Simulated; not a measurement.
Values are calculated unless marked as measured or tabulated.
All-electron atom: K in [Ar] 4s1.

Code: a radial shooting solver on a logarithmic mesh with Libxc functionals. Model: scalar-relativistic Kohn-Sham, PBE, spin-polarised, spherical densities, point nucleus; open shells are filled with parallel spins first.

Energy parts (hartree):
total: -602.09241
kinetic: 605.70548
electron-nucleus: -1432.91750
Hartree: 258.48212
exchange-correlation: -33.36252

Orbitals (lengths in bohr, moments of r in powers of bohr):
\begin{tabular}{lrrr}
orbital & occ. & eigenvalue (hartree) & <r> \\ \hline
1s up & 1 & -129.4377 & 0.08105 \\
1s down & 1 & -129.4373 & 0.08105 \\
2s up & 1 & -12.98486 & 0.3876 \\
2s down & 1 & -12.98438 & 0.3876 \\
2p up & 3 & -10.29159 & 0.3506 \\
2p down & 3 & -10.29115 & 0.3506 \\
3s up & 1 & -1.29723 & 1.269 \\
3s down & 1 & -1.29516 & 1.268 \\
3p up & 3 & -0.69029 & 1.438 \\
3p down & 3 & -0.68716 & 1.432 \\
4s up & 1 & -0.09344 & 4.928 \\
\end{tabular}

The highest occupied level is 4s up at -2.543 eV. For comparison, the ionisation energy in NIST's Atomic Spectra Database is 4.341 eV (measured). In exact Kohn-Sham theory the highest level is minus the ionisation energy, but local and semilocal functionals leave it too shallow, through self-interaction and a potential that decays too fast; potentials with the right tail come closer. The density falls to 0.001 e/bohr^3 at r = 4.45 bohr.

Run time: the calculation behind this took 0.12 s (wall time) on one thread (processor not recorded).
